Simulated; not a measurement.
All-electron atom: Br28+ in [He] 2s2 2p3.

All-electron calculation, scalar-relativistic Kohn-Sham, BP86, spin-polarised, spherical densities, finite nucleus; open shells are filled with parallel spins first; Fermi nuclear charge, rms radius 4.1629 fm. Program: a radial shooting solver on a logarithmic mesh with Libxc functionals.

Energy parts (hartree):
| part | energy |
|---|---|
| total | -1872.05309 |
| kinetic | 1924.20686 |
| electron-nucleus | -3940.81091 |
| Hartree | 188.39280 |
| exchange-correlation | -43.84183 |

Orbitals (lengths in bohr, moments of r in powers of bohr):
orbital  occ.  eigenvalue (hartree)  <1/r>      <r>
1s up       1             -555.8151  35.72  0.04264
1s down     1             -554.9935  35.76  0.04258
2s up       1             -120.7393  8.358   0.1799
2s down     1             -119.3430  8.297   0.1809
2p up       3             -115.0570  8.155   0.1549
2p down     0             -113.3521  8.112   0.1560

The highest occupied level is 2p up at -3130.9 eV. Summed over all electrons, <r^2> = 0.1683 bohr^2, which gives a Langevin (diamagnetic) susceptibility term of -0.133 x 10^-6 cm^3/mol. Spin moment in Bohr magnetons: 3.

Time and hardware: the calculation behind this needed 0.1 s on one thread (processor not recorded).
